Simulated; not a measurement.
CH8BNSn, SMILES `CN[BH][SnH3]`. The species carries charge 0 and has multiplicity 1. Sn: def2 effective core potential.

```xyz
12

C     1.214   -0.685    1.734
N     0.317   -0.040    0.798
B     0.136   -0.368   -0.531
Sn   -1.327    0.796   -1.777
H     0.667   -1.109    2.580
H     1.954    0.020    2.124
H     1.739   -1.491    1.222
H    -0.208    0.720    1.206
H     0.776   -1.277   -0.980
H    -0.597    1.586   -3.109
H    -2.581   -0.173   -2.424
H    -2.090    2.022   -0.842
```

List the harmonic frequencies (cm⁻¹, unscaled) at PBE0-D4/def2-TZVP. (Estimate.)

The calculation gave: 85, 136, 152, 181, 291, 386, 391, 620, 676, 691, 741, 741, 874, 992, 1050, 1143, 1169, 1336, 1448, 1485, 1486, 1556, 1891, 1918, 1922, 2596, 3040, 3099, 3153, 3601.

Is this a minimum?

Yes, all 30 modes are real.

Give the ideal-gas thermochemistry at 298.15 K and 1 bar (rigid rotor, harmonic oscillator; point group Cs, symmetry number 1).

Zero-point energy 232.4 kJ/mol; H(298) − E = 254.2 kJ/mol; entropy 355.8 J/(mol·K), of which translation 172.4, rotation 111.5, vibration 71.9; G(298) − E = 148.1 kJ/mol. Modes under 100 cm⁻¹ are hindered rotations or soft bends, so the harmonic entropy is rough.

And at 400, 500, 600, 800 and 1000 K?


```
T (K)  H − E (kJ/mol)  S (J/mol/K)  G − E (kJ/mol)
  400           266.7        391.9           110.0
  500           281.2        424.2            69.2
  600           297.6        453.9            25.2
  800           334.6        507.0           -71.0
 1000           376.1        553.3          -177.1
```

Wall times of runs on this molecule (12 atoms): PBE0-D4/def2-TZVP relaxation, 27 s; PBE0-D4/def2-TZVP vibrational analysis, 2.5 min. They ran on 4 threads of Arm Neoverse V2. The hosts were shared, and the program was a development build.
